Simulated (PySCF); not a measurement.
CaF, charge +1, singlet, geometry from GFN2-xTB (such geometries of metal compounds can be far from the true shape), with bond 2-1 at 1.8 times its length.

PySCF was given this input:
```python
from pyscf import gto, scf, mcscf, mp
import numpy

mol = gto.M(
    atom='''
Ca   -0.00000000   -0.00000000   -0.61305225
F     0.00000000    0.00000000    2.94265079
''',
    basis='6-31g',
    charge=1,
    verbose=4,
)

mf = scf.RHF(mol)
mf.kernel()
mc = mcscf.CASSCF(mf, 5, 6)
mc.fix_spin_(ss=0.0)
noons, natorbs = mcscf.addons.make_natural_orbitals(mp.MP2(mf).run())
mc.kernel(natorbs)
occ = numpy.linalg.eigvalsh(mc.fcisolver.make_rdm1(mc.ci, mc.ncas, mc.nelecas))[::-1]
ss = mc.fcisolver.spin_square(mc.ci, mc.ncas, mc.nelecas)[0]
print('natural occupations', occ.round(4), ' <S^2>', round(ss, 4))
```

Task: What does this run give for the SCF-reference HOMO-LUMO gap, SCF-reference Mulliken (on the basis functions themselves) charges in atom order, total energy, nuclear repulsion energy, SCF-reference HOMO energy?

Result: 
```yaml
SCF-reference HOMO-LUMO gap: 5.20 eV
SCF-reference Mulliken (on the basis functions themselves) charges in atom order: Ca1 1.66, F2 -0.66
total_energy: -775.893723 Ha
nuclear_repulsion_energy: 26.7885 Eh
SCF-reference HOMO energy: -12.27 eV
```
